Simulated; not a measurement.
Cu(AsMe3)Me (C4H12AsCu). Total charge 0; triplet. Geometry PBE-D4/def2-SVP, that of the neutral singlet; atoms count from 1.

Cartesian coordinates in Å:
```
Cu -0.020 1.243 1.383
As 0.004 -0.300 -0.334
C 0.049 -2.204 0.155
C -1.512 -0.293 -1.586
C 1.506 -0.226 -1.601
H 0.059 -2.843 -0.750
H -0.841 -2.440 0.768
H 0.955 -2.400 0.760
H -2.447 -0.474 -1.022
H -1.580 0.701 -2.067
H -1.388 -1.075 -2.361
H 1.525 0.770 -2.082
H 2.454 -0.366 -1.047
H 1.408 -1.012 -2.376
C -0.040 2.525 2.812
H -0.216 3.556 2.433
H 0.925 2.536 3.365
H -0.842 2.303 3.550
```

At PBE0-D4/def2-TZVP a singlet of charge 0 lies 4.19 eV below the triplet at the same geometry.

Q: Estimate the Mulliken populations from the PBE0/def2-TZVP orbitals of the program.

A: 
```json
{"atom": "Cu1", "charge (e)": "-0.10", "spin (α − β)": "1.15", "d electrons": "9.46"}
{"atom": "As2", "charge (e)": "0.27", "spin (α − β)": "0.52", "d electrons": "–"}
{"atom": "C3", "charge (e)": "-0.34", "spin (α − β)": "-0.08", "d electrons": "–"}
{"atom": "C4", "charge (e)": "-0.46", "spin (α − β)": "-0.03", "d electrons": "–"}
{"atom": "C5", "charge (e)": "-0.34", "spin (α − β)": "-0.08", "d electrons": "–"}
{"atom": "H6", "charge (e)": "0.09", "spin (α − β)": "0.05", "d electrons": "–"}
{"atom": "H7", "charge (e)": "0.10", "spin (α − β)": "0.05", "d electrons": "–"}
{"atom": "H8", "charge (e)": "0.11", "spin (α − β)": "0.02", "d electrons": "–"}
{"atom": "H9", "charge (e)": "0.15", "spin (α − β)": "0.01", "d electrons": "–"}
{"atom": "H10", "charge (e)": "0.15", "spin (α − β)": "0.01", "d electrons": "–"}
{"atom": "H11", "charge (e)": "0.14", "spin (α − β)": "0.00", "d electrons": "–"}
{"atom": "H12", "charge (e)": "0.10", "spin (α − β)": "0.05", "d electrons": "–"}
{"atom": "H13", "charge (e)": "0.11", "spin (α − β)": "0.02", "d electrons": "–"}
{"atom": "H14", "charge (e)": "0.09", "spin (α − β)": "0.05", "d electrons": "–"}
{"atom": "C15", "charge (e)": "-0.49", "spin (α − β)": "0.28", "d electrons": "–"}
{"atom": "H16", "charge (e)": "0.14", "spin (α − β)": "0.00", "d electrons": "–"}
{"atom": "H17", "charge (e)": "0.14", "spin (α − β)": "-0.01", "d electrons": "–"}
{"atom": "H18", "charge (e)": "0.14", "spin (α − β)": "0.00", "d electrons": "–"}
```
Mulliken values depend strongly on the basis.

Q: Where does the spin sit?

A: Summed by element: Cu 1.15, As 0.52, C 0.09, H 0.24, of 2 unpaired in all. Largest on single atoms: Cu1 1.15, As2 0.52, C15 0.28.

Q: And the Mayer bond orders between heavy atoms (over 0.3)?

A: Cu1–As2 1.19 (2.31 Å); Cu1–C15 0.87 (1.92 Å); As2–C3 0.62 (1.97 Å); As2–C4 0.92 (1.97 Å); As2–C5 0.62 (1.97 Å).
